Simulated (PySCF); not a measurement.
PySCF input file for C3H9BO2, SMILES O(CB(C)O)C, CAM-B3LYP/def2-TZVP. Coordinates come from a r2SCAN-D4/def2-SVP optimisation. This is a generated structure with no PubChem entry under its InChIKey; it may be hypothetical. One conformer was computed; it need not be the lowest.

```python
import numpy as np
from pyscf import gto, scf, dft, lo
from pyscf.data import radii
from pyscf.prop.polarizability import rks as pol

mol = gto.M(
    atom='''
    C     2.55830027   -0.75936116   -0.01776866
    O     1.44032101    0.07690683    0.03482756
    C     0.22911474   -0.62537621   -0.06235374
    B    -1.04701577    0.30096160    0.02674181
    C    -2.48040066   -0.31011696   -0.23698518
    O    -0.85713258    1.61432143    0.31215091
    H     2.56591704   -1.49822844    0.81230364
    H     3.45806099   -0.13154281    0.06413200
    H     2.60972657   -1.32820765   -0.97110654
    H     0.14151033   -1.39568670    0.74460234
    H     0.17895085   -1.22283998   -1.00554720
    H    -2.54438601   -1.38206839    0.00934204
    H    -3.29130981    0.21497991    0.29545647
    H    -2.70488560   -0.22947224   -1.31701929
    H    -1.68609903    2.10755805    0.36094505
    ''',
    basis='def2-TZVP',
    charge=0,
    spin=0,
    max_memory=1600,
    verbose=4,
)
mf = dft.RKS(mol, xc='cam-b3lyp').density_fit(auxbasis='def2-universal-jkfit')
mf.grids.level = 3
mf.conv_tol = 1e-10
mf.max_cycle = 100
mf.kernel()
mf.analyze()

# [left out here: the lines that compute and print the populations, bond orders and multipoles]
```

Output:

```
PySCF version 2.14.0

[INPUT] verbose = 4
[INPUT] num. atoms = 15
[INPUT] num. electrons = 48
[INPUT] charge = 0
[INPUT] spin (= nelec alpha-beta = 2S) = 0
[INPUT] symmetry False subgroup None
[INPUT] Mole.unit = angstrom
[INPUT] Symbol           X                Y                Z      unit          X                Y                Z       unit  Magmom
[INPUT]  1 C      2.558300270000  -0.759361160000  -0.017768660000 AA    4.834486854701  -1.434984622032  -0.033577901001 Bohr   0.0
[INPUT]  2 O      1.440321010000   0.076906830000   0.034827560000 AA    2.721812240357   0.145332845808   0.065814549987 Bohr   0.0
[INPUT]  3 C      0.229114740000  -0.625376210000  -0.062353740000 AA    0.432964109701  -1.181789761718  -0.117831491442 Bohr   0.0
[INPUT]  4 B     -1.047015770000   0.300961600000   0.026741810000 AA   -1.978573053401   0.568734998011   0.050534696975 Bohr   0.0
[INPUT]  5 C     -2.480400660000  -0.310116960000  -0.236985180000 AA   -4.687277926590  -0.586036120983  -0.447837085781 Bohr   0.0
[INPUT]  6 O     -0.857132580000   1.614321430000   0.312150910000 AA   -1.619745828642   3.050625379716   0.589879729434 Bohr   0.0
[INPUT]  7 H      2.565917040000  -1.498228440000   0.812303640000 AA    4.848880463955  -2.831241423634   1.535031409587 Bohr   0.0
[INPUT]  8 H      3.458060990000  -0.131542810000   0.064132000000 AA    6.534788193142  -0.248579884556   0.121191915821 Bohr   0.0
[INPUT]  9 H      2.609726570000  -1.328207650000  -0.971106540000 AA    4.931668477301  -2.509948695052  -1.835125398374 Bohr   0.0
[INPUT] 10 H      0.141510330000  -1.395686700000   0.744602340000 AA    0.267415767497  -2.637465618698   1.407094494310 Bohr   0.0
[INPUT] 11 H      0.178950850000  -1.222839980000  -1.005547200000 AA    0.338168096258  -2.310832656369  -1.900208813323 Bohr   0.0
[INPUT] 12 H     -2.544386010000  -1.382068390000   0.009342040000 AA   -4.808192714075  -2.611730742519   0.017653897045 Bohr   0.0
[INPUT] 13 H     -3.291309810000   0.214979910000   0.295456470000 AA   -6.219674131994   0.406253152184   0.558331810031 Bohr   0.0
[INPUT] 14 H     -2.704885600000  -0.229472240000  -1.317019290000 AA   -5.111492982280  -0.433639686790  -2.488805758869 Bohr   0.0
[INPUT] 15 H     -1.686099030000   2.107558050000   0.360945050000 AA   -3.186265385595   3.982707506122   0.682087290517 Bohr   0.0

nuclear repulsion = 231.490324572763
number of shells = 102
number of NR pGTOs = 348
number of NR cGTOs = 240
basis = def2-TZVP
ecp = {}


******** <class 'pyscf.df.df_jk.DFRKS'> ********
method = DFRKS
initial guess = minao
damping factor = 0
level_shift factor = 0
DIIS = <class 'pyscf.scf.diis.CDIIS'>
diis_start_cycle = 1
diis_space = 8
diis_damp = 0
SCF conv_tol = 1e-10
SCF conv_tol_grad = None
SCF max_cycles = 100
direct_scf = False
XC library pyscf.dft.libxc version 7.1.2
    S. Lehtola, C. Steigemann, M. J. T. Oliveira, and M. A. L. Marques,  SoftwareX 7, 1–5 (2018)
XC functionals = cam-b3lyp
    T. Yanai, D. P. Tew, and N. C. Handy,  Chem. Phys. Lett. 393, 51 (2004)
radial grids:
    Treutler-Ahlrichs [JCP 102, 346 (1995); DOI:10.1063/1.469408] (M4) radial grids

becke partition: Becke, JCP 88, 2547 (1988); DOI:10.1063/1.454033
pruning grids: <function nwchem_prune>
grids dens level: 3
symmetrized grids: False
atomic radii adjust function: <function treutler_atomic_radii_adjust>
small_rho_cutoff = 0
Set gradient conv threshold to 1e-05
Initial guess from minao.
tot grids = 172840
******** <class 'pyscf.df.df.DF'> ********
auxbasis = def2-universal-jkfit
Create RSH-DF object <pyscf.df.df.DF object> for omega=0.33
******** <class 'pyscf.df.df.DF'> ********
auxbasis = auxmol.basis = def2-universal-jkfit
init E= -295.592075512843
  HOMO = -0.337536677007668  LUMO = -0.0218007501289215  gap/eV = 8.59161
cycle= 1 E= -294.917389766606  delta_E= 0.675  |g|= 0.878  |ddm|= 2.64
  HOMO = -0.19344709446333  LUMO = 0.056021263318712  gap/eV = 6.78838
cycle= 2 E= -294.82052933061  delta_E= 0.0969  |g|= 1.19  |ddm|= 1.39
  HOMO = -0.317894744223487  LUMO = 0.0483772143081264  gap/eV = 9.96677
cycle= 3 E= -295.060382520418  delta_E= -0.24  |g|= 0.0836  |ddm|= 0.851
  HOMO = -0.318337996258101  LUMO = 0.0476655680791413  gap/eV = 9.95946
cycle= 4 E= -295.061611704403  delta_E= -0.00123  |g|= 0.0343  |ddm|= 0.0732
  HOMO = -0.318180408479709  LUMO = 0.0491132467727074  gap/eV = 9.99457
cycle= 5 E= -295.061888868598  delta_E= -0.000277  |g|= 0.00582  |ddm|= 0.0245
  HOMO = -0.318400225077951  LUMO = 0.0488739320066902  gap/eV = 9.99404
cycle= 6 E= -295.061896528388  delta_E= -7.66e-06  |g|= 0.0015  |ddm|= 0.00584
  HOMO = -0.318288017634796  LUMO = 0.0488558236472167  gap/eV = 9.99049
cycle= 7 E= -295.061896919778  delta_E= -3.91e-07  |g|= 0.000813  |ddm|= 0.00164
  HOMO = -0.318360080235937  LUMO = 0.0488648784955565  gap/eV = 9.99270
cycle= 8 E= -295.06189703194  delta_E= -1.12e-07  |g|= 0.000151  |ddm|= 0.000576
  HOMO = -0.318334851609162  LUMO = 0.0488644614739531  gap/eV = 9.99200
[...]
pop of  3 B 4s            0.00038
pop of  3 B 5s            0.00085
pop of  3 B 2px           0.82901
pop of  3 B 2py           0.64550
pop of  3 B 2pz           0.36604
pop of  3 B 3px           0.01051
pop of  3 B 3py           0.00975
pop of  3 B 3pz           0.00323
pop of  3 B 4px           0.00074
pop of  3 B 4py           0.00215
pop of  3 B 4pz           0.00043
pop of  3 B 3dxy          0.00281
pop of  3 B 3dyz          0.00332
pop of  3 B 3dz^2         0.00138
pop of  3 B 3dxz          0.00028
pop of  3 B 3dx2-y2       0.00151
pop of  3 B 4dxy          0.00056
pop of  3 B 4dyz          0.00018
pop of  3 B 4dz^2         0.00016
pop of  3 B 4dxz          0.00041
pop of  3 B 4dx2-y2       0.00094
pop of  3 B 4f-3          0.00053
pop of  3 B 4f-2          0.00018
pop of  3 B 4f-1          0.00051
pop of  3 B 4f+0          0.00035
pop of  3 B 4f+1          0.00034
pop of  3 B 4f+2          0.00027
pop of  3 B 4f+3          0.00022
pop of  4 C 1s            1.99988
pop of  4 C 2s            1.02721
pop of  4 C 3s            0.00169
pop of  4 C 4s            0.00091
pop of  4 C 5s            0.00002
pop of  4 C 2px           1.17997
pop of  4 C 2py           1.13374
pop of  4 C 2pz           1.11851
pop of  4 C 3px           0.00173
pop of  4 C 3py           0.00177
pop of  4 C 3pz           0.00124
pop of  4 C 4px           0.00048
pop of  4 C 4py           0.00019
pop of  4 C 4pz           0.00006
pop of  4 C 3dxy          0.00073
pop of  4 C 3dyz          0.00047
pop of  4 C 3dz^2         0.00109
pop of  4 C 3dxz          0.00034
pop of  4 C 3dx2-y2       0.00087
pop of  4 C 4dxy          0.00028
pop of  4 C 4dyz          0.00007
pop of  4 C 4dz^2         0.00021
pop of  4 C 4dxz          0.00025
pop of  4 C 4dx2-y2       0.00035
pop of  4 C 4f-3          0.00086
pop of  4 C 4f-2          0.00005
pop of  4 C 4f-1          0.00008
pop of  4 C 4f+0          0.00083
pop of  4 C 4f+1          0.00021
pop of  4 C 4f+2          0.00003
pop of  4 C 4f+3          0.00008
pop of  5 O 1s            1.99995
pop of  5 O 2s            1.56252
pop of  5 O 3s            0.00322
pop of  5 O 4s            0.00089
pop of  5 O 5s            0.00002
pop of  5 O 2px           1.61933
pop of  5 O 2py           1.53481
pop of  5 O 2pz           1.73661
pop of  5 O 3px           0.00483
pop of  5 O 3py           0.00468
pop of  5 O 3pz           0.00147
pop of  5 O 4px           0.00040
pop of  5 O 4py           0.00010
pop of  5 O 4pz           0.00012
pop of  5 O 3dxy          0.00230
pop of  5 O 3dyz          0.00101
pop of  5 O 3dz^2         0.00289
pop of  5 O 3dxz          0.00161
pop of  5 O 3dx2-y2       0.00351
pop of  5 O 4dxy          0.00010
pop of  5 O 4dyz          0.00008
pop of  5 O 4dz^2         0.00029
pop of  5 O 4dxz          0.00010
pop of  5 O 4dx2-y2       0.00022
pop of  5 O 4f-3          0.00056
pop of  5 O 4f-2          0.00004
pop of  5 O 4f-1          0.00018
pop of  5 O 4f+0          0.00013
pop of  5 O 4f+1          0.00019
pop of  5 O 4f+2          0.00008
pop of  5 O 4f+3          0.00005
pop of  6 H 1s            0.90764
pop of  6 H 2s            0.00380
pop of  6 H 3s            0.00234
pop of  6 H 2px           0.00012
pop of  6 H 2py           0.00041
pop of  6 H 2pz           0.00061
pop of  7 H 1s            0.87270
pop of  7 H 2s            0.00459
pop of  7 H 3s            0.00250
pop of  7 H 2px           0.00054
pop of  7 H 2py           0.00037
pop of  7 H 2pz           0.00006
pop of  8 H 1s            0.90786
pop of  8 H 2s            0.00380
pop of  8 H 3s            0.00233
pop of  8 H 2px           0.00012
pop of  8 H 2py           0.00026
pop of  8 H 2pz           0.00076
pop of  9 H 1s            0.90034
pop of  9 H 2s            0.00379
pop of  9 H 3s            0.00227
pop of  9 H 2px           0.00014
pop of  9 H 2py           0.00047
pop of  9 H 2pz           0.00053
pop of  10 H 1s           0.90256
pop of  10 H 2s           0.00378
pop of  10 H 3s           0.00227
pop of  10 H 2px          0.00014
pop of  10 H 2py          0.00033
pop of  10 H 2pz          0.00067
pop of  11 H 1s           0.87289
pop of  11 H 2s           0.00329
pop of  11 H 3s           0.00209
pop of  11 H 2px          0.00005
pop of  11 H 2py          0.00062
pop of  11 H 2pz          0.00006
pop of  12 H 1s           0.88351
pop of  12 H 2s           0.00330
pop of  12 H 3s           0.00197
pop of  12 H 2px          0.00046
pop of  12 H 2py          0.00011
pop of  12 H 2pz          0.00018
pop of  13 H 1s           0.86251
pop of  13 H 2s           0.00325
pop of  13 H 3s           0.00208
pop of  13 H 2px          0.00012
pop of  13 H 2py          0.00004
pop of  13 H 2pz          0.00061
pop of  14 H 1s           0.63714
pop of  14 H 2s           0.00675
pop of  14 H 3s           0.00580
pop of  14 H 2px          0.00097
pop of  14 H 2py          0.00089
pop of  14 H 2pz          0.00140
 [note: PySCF takes these on meta-Lowdin orbitals]
 ** Mulliken atomic charges  **
charge of    0C =     -0.10196
charge of    1O =     -0.38221
charge of    2C =     -0.10700
charge of    3B =      0.36583
charge of    4C =     -0.47418
charge of    5O =     -0.48228
charge of    6H =      0.08508
charge of    7H =      0.11925
charge of    8H =      0.08487
charge of    9H =      0.09245
charge of   10H =      0.09025
charge of   11H =      0.12099
charge of   12H =      0.11047
charge of   13H =      0.13139
charge of   14H =      0.34705
Dipole moment(X, Y, Z, Debye): -1.67906, -0.97728, -0.22894
Mulliken charges [-0.1905 -0.2836 -0.077   0.1279 -0.4204 -0.3574  0.0969  0.1256  0.0969
  0.0941  0.094   0.1277  0.113   0.1398  0.3129] spin [0. 0. 0. 0. 0. 0. 0. 0. 0. 0. 0. 0. 0. 0. 0.]
lowdin charges [-0.373   0.1652 -0.284  -0.7122 -0.2694  0.2209  0.0995  0.1122  0.0994
  0.1472  0.145   0.1452  0.1375  0.155   0.2116] spin [0. 0. 0. 0. 0. 0. 0. 0. 0. 0. 0. 0. 0. 0. 0.]
meta_lowdin charges [-0.102  -0.3822 -0.107   0.3658 -0.4742 -0.4823  0.0851  0.1192  0.0849
  0.0925  0.0903  0.121   0.1105  0.1314  0.3471] spin [0. 0. 0. 0. 0. 0. 0. 0. 0. 0. 0. 0. 0. 0. 0.]
IAO charges [-0.177  -0.3885 -0.1931  0.4479 -0.5936 -0.5122  0.1104  0.149   0.1102
  0.1181  0.1161  0.1497  0.1388  0.1599  0.3645] spin [0. 0. 0. 0. 0. 0. 0. 0. 0. 0. 0. 0. 0. 0. 0.]
bond order C1-O2: Mayer 0.993, Wiberg (Lowdin) 1.542
bond order C1-C3: Mayer -0.001, Wiberg (Lowdin) 0.216
bond order O2-C3: Mayer 0.925, Wiberg (Lowdin) 1.456
bond order O2-B4: Mayer 0.032, Wiberg (Lowdin) 0.154
bond order C3-B4: Mayer 1.043, Wiberg (Lowdin) 1.198
bond order C3-C5: Mayer -0.033, Wiberg (Lowdin) 0.124
bond order B4-C5: Mayer 1.014, Wiberg (Lowdin) 1.293
bond order C3-O6: Mayer -0.026, Wiberg (Lowdin) 0.108
bond order B4-O6: Mayer 1.441, Wiberg (Lowdin) 2.014
bond order C5-O6: Mayer -0.025, Wiberg (Lowdin) 0.106
bond order C1-H7: Mayer 0.971, Wiberg (Lowdin) 0.933
bond order C1-H8: Mayer 0.976, Wiberg (Lowdin) 0.937
bond order C1-H9: Mayer 0.971, Wiberg (Lowdin) 0.933
bond order C3-H10: Mayer 0.925, Wiberg (Lowdin) 0.817
bond order B4-H10: Mayer 0.037, Wiberg (Lowdin) 0.127
bond order C3-H11: Mayer 0.934, Wiberg (Lowdin) 0.822
bond order B4-H11: Mayer 0.024, Wiberg (Lowdin) 0.122
bond order B4-H12: Mayer 0.006, Wiberg (Lowdin) 0.117
bond order C5-H12: Mayer 0.965, Wiberg (Lowdin) 0.866
bond order B4-H13: Mayer 0.005, Wiberg (Lowdin) 0.115
bond order C5-H13: Mayer 0.965, Wiberg (Lowdin) 0.870
bond order B4-H14: Mayer 0.024, Wiberg (Lowdin) 0.131
bond order C5-H14: Mayer 0.943, Wiberg (Lowdin) 0.851
bond order B4-H15: Mayer 0.024, Wiberg (Lowdin) 0.150
bond order O6-H15: Mayer 0.881, Wiberg (Lowdin) 0.939
dipole / D [-1.6791 -0.9773 -0.2289] traceless quadrupole (Buckingham) / D A [[ 4.4984 -8.0064 -0.8887]
 [-8.0064 -1.6636 -0.1843]
 [-0.8887 -0.1843 -2.8349]]
ESP charges [-0.3057 -0.2136  0.0012  0.6793 -0.7866 -0.7626  0.1106  0.1454  0.1081
  0.0291  0.0259  0.1627  0.168   0.1751  0.4631]
Isotropic polarizability 59.4220564074
Polarizability anisotropy 16.6037909558
 [note: both in bohr^3. PySCF takes this anisotropy from the diagonal elements alone, so it depends on the axes; the rotation-invariant value also includes the off-diagonal elements (xy -2.49, xz 0.80, yz 1.78) and is larger]
```

The calculation finished and met its thresholds.
